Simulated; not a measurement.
A set of 12 reactions (atomization), with CCSD(T)/CBS values in kJ/mol:

```tsv
reaction	ΔE
`CC#COC=S` → 4 C• + 4 H• + O• + S•	4178.9
`O=S(=O)(O)c1ccc[se]1` → 4 C• + 4 H• + 3 O• + S• + Se•	5475.5
`C[SiH2][SiH]([AlH2])Cl` → Al• + C• + Cl• + 8 H• + 2 Si•	4007.5
`CBOCN` → B• + 2 C• + 8 H• + N• + O•	4998.3
`O=C[SiH2][CH2][InH2]` → 2 C• + 7 H• + In• + O• + Si•	3961.4
`O[Si]F` → F• + H• + O• + Si•	1598.9
`OB(O)c1ccsc1` → B• + 4 C• + 5 H• + 2 O• + S•	6019.1
`C=C(F)C(F)=C(F)F` → 4 C• + 4 F• + 2 H•	4336.4
`[SiH3]CC=[Se]` → 2 C• + 6 H• + Se• + Si•	3428.7
`B1[SiH2]C[Se]1` → B• + C• + 5 H• + Se• + Si•	3051.8
`COB(O)O[SiH3]` → B• + C• + 7 H• + 3 O• + Si•	5208.4
`NC(N)=S` → C• + 4 H• + 2 N• + S•	2915.0
```

Calculated with an electronic-structure code (gas phase, PBE0-D4/def2-TZVP geometries, no zero-point term in ΔE). CCSD(T)/CBS is the MP2 limit (def2-TZVPP, def2-QZVPP) plus CCSD(T) − MP2 in def2-TZVPP, frozen cores. Small cases extrapolate CCSD(T) itself. Functionals use def2-TZVPP. B3LYP here is the variant with VWN-RPA as its local correlation; programs differ in this. No spin–orbit coupling; open shells (•) take unrestricted orbitals. Spin–orbit coupling would lower the free atoms: a little for Al, B, C, Cl, F, O, S, Si; clearly for Se; strongly for In. Elements past krypton have def2 core potentials. Bonds to In, Se are less sure, by a few kJ/mol each and by 10 to 20 or more in all where they break to atoms, as the def2 sets lack core-valence functions. Scalar relativity is left out up to krypton. One conformer a species, not always the lowest. Close contacts that the SMILES don't draw, and that count in the energies: Se···Si 2.81 Å in `B1[SiH2]C[Se]1`.

Give the mean, mean absolute and largest difference (level minus CCSD(T)/CBS, kJ/mol) for: r2SCAN-D4, PBE0-D4, B3LYP-D4, ωB97X-V, B2PLYP, PBE, SCS-MP2/def2-TZVPP, CCSD/def2-TZVPP, CCSD(T)/def2-TZVPP, HF/def2-QZVPP, MP2/def2-QZVPP, HF/CBS(def2), MP2/CBS(def2), CCSD/CBS(def2). (An estimate is asked.)

Computed: 
```tsv
level	mean	mean absolute	largest
r2SCAN-D4	26.0	29.8	72.5
PBE0-D4	21.3	45.1	90.3
B3LYP-D4	-3.2	19.3	-39.1
ωB97X-V	12.0	15.1	31.4
B2PLYP	-43.3	43.3	-81.9
PBE	97.0	105.6	249.1
SCS-MP2/def2-TZVPP	-57.6	57.6	-88.9
CCSD/def2-TZVPP	-194.3	194.3	-361.9
CCSD(T)/def2-TZVPP	-116.4	116.4	-199.7
HF/def2-QZVPP	-1189.5	1189.5	-1966.1
MP2/def2-QZVPP	54.8	65.7	193.8
HF/CBS(def2)	-1188.5	1188.5	-1964.1
MP2/CBS(def2)	102.2	102.6	274.0
CCSD/CBS(def2)	-78.3	78.3	-162.2
```

The largest T1 diagnostic in the set is 0.018, for Al• (customary mark 0.045).

CCSD(T)/CBS is a level of theory with its own doubt, and the functionals carry their triple-zeta basis error, so these figures describe this set and don't rank the functionals.

Wall-clock times of runs on species here (4 to 13 atoms): PBE0-D4/def2-TZVPP single point (12 runs), 0.9 to 9.5 s each on 2 to 8 threads, plus one NVIDIA H100 GPU for 4 of the runs; CCSD(T)/def2-QZVPP single point, 5 s on one NVIDIA H100 GPU, with 2 threads; MP2/def2-QZVPP single point (11 runs), 3.4 to 61 s each on 2 to 8 threads, plus one NVIDIA H100 GPU for 4 of the runs; PBE0-D4/def2-TZVP vibrational analysis (4 runs), 25 s to 2.2 min each on 2 to 8 threads, plus one NVIDIA H100 GPU for one of the runs. They ran on various AMD EPYC and Arm Neoverse processors (where recorded). Some hosts and some GPUs were shared, so the times are rough. The program was a development build.
